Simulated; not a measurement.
Species: the polonium ion Po47+. Configuration: [Kr] 4d1. Method: scalar-relativistic Kohn-Sham, LB94 model potential, spin-polarised, spherical densities, finite nucleus; open shells are filled with parallel spins first (spin-orbit coupling, left out, can overturn this in heavy ions); Fermi nuclear charge, rms radius 5.5628 fm; computed with a radial shooting solver on a logarithmic mesh with Libxc functionals.

Normalised radial functions P(r) = r R(r), r in bohr:

r,4s down,4d up,5s up
0.0009887,0.2486,0.0000,0.1649
0.001277,0.2956,0.0001,0.1960
0.00165,0.3484,0.0002,0.2310
0.002114,0.4036,0.0003,0.2676
0.002731,0.4625,0.0007,0.3065
0.003528,0.5183,0.0013,0.3434
0.004521,0.5623,0.0025,0.3724
0.005839,0.5860,0.0050,0.3878
0.007543,0.5720,0.0098,0.3781
0.009744,0.5010,0.0190,0.3303
0.01249,0.3594,0.0356,0.2355
0.01613,0.1259,0.0671,0.0796
0.02083,-0.1885,0.1231,-0.1295
0.0267,-0.5268,0.2145,-0.3532
0.03449,-0.8141,0.3638,-0.5398
0.04455,-0.8915,0.5812,-0.5816
0.05709,-0.6283,0.8469,-0.3917
0.07375,0.0210,1.1193,0.0542
0.09526,0.8295,1.2570,0.5826
0.1221,1.2910,1.0825,0.8244
0.1577,0.9333,0.4426,0.4527
0.2037,-0.2907,-0.5845,-0.4522
0.261,-1.5902,-1.5469,-1.0956
0.3372,-2.0850,-1.9540,-0.6495
0.4356,-1.5240,-1.5635,0.7368
0.5582,-0.6739,-0.8158,1.6502
0.721,-0.1591,-0.2461,1.3197
0.9314,-0.0179,-0.0382,0.4994
1.193,-0.0009,-0.0028,0.0910
1.542,0.0000,-0.0001,0.0061

4s down: eigenvalue -2988.6 eV, 3 radial nodes at r = 0.0180, 0.0732, 0.193 bohr, <r> = 0.336 bohr, 90 % of the charge inside 0.475 bohr. 4d up: eigenvalue -2461.8 eV, 1 radial node at r = 0.177 bohr, <r> = 0.345 bohr, 90 % of the charge inside 0.502 bohr. 5s up (empty): eigenvalue -1738.4 eV, 4 radial nodes at r = 0.0179, 0.0718, 0.181, 0.383 bohr, <r> = 0.570 bohr, 90 % of the charge inside 0.791 bohr.

Run time: the calculation behind this took 0.15 s of wall time on one thread (processor not recorded).
